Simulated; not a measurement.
All-electron atom: Md II in [Rn] 5f13 7s1. Calculated with a radial shooting solver on a logarithmic mesh with Libxc functionals: Dirac Kohn-Sham, exchange-only LDA, spin-unpolarised, spherical densities, point nucleus; open shells are shared between the two j in proportion to 2j + 1.

Normalised radial functions P(r) = r R(r) (large component), r in bohr:

```
   r/bohr * 6p1/2 (the largest magnitude, 1.01, reaches the edge; | marks zero)
 0.002862                             |*
 0.003358                             |*
 0.003941                             | *
 0.004588                             | *
 0.005384                             | *
 0.006319                             |  *
 0.007415                             |  *
 0.008701                             |  *
  0.01021                             |   *
  0.01198                             |   *
  0.01406                             |    *
   0.0165                             |    *
  0.01921                             |    *
  0.02254                             |    *
  0.02646                             |    *
  0.03105                             |   *
  0.03643                             | *
  0.04275                             *
  0.05017                           * |
  0.05888                         *   |
   0.0691                       *     |
  0.08044                      *      |
  0.09439                      *      |
   0.1108                         *   |
     0.13                            *|
   0.1525                             |   *
    0.179                             |       *
   0.2101                             |         *
   0.2465                             |       *
   0.2893                             | *
   0.3368                        *    |
   0.3952                 *           |
   0.4638               *             |
   0.5443                 *           |
   0.6387                         *   |
   0.7496                             |      *
   0.8796                             |                 *
    1.032                             |                        *
    1.211                             |                          *
     1.41                             |                        *
    1.655                             |                    *
    1.942                             |              *
    2.279                             |         *
    2.674                             |    *
    3.138                             |  *
    3.683                             |*
    4.322                             *
    5.072                             *
    5.905                             *
    6.929                             *
    8.131                             *
    9.542                             *
     11.2                             *
```

6p1/2: eigenvalue -43.346 eV, 4 radial nodes at r = 0.0442, 0.132, 0.305, 0.675 bohr, <r> = 1.37 bohr, 90 % of the charge inside 1.99 bohr.

The run behind this took 0.24 s (wall time) on one thread (processor not recorded).
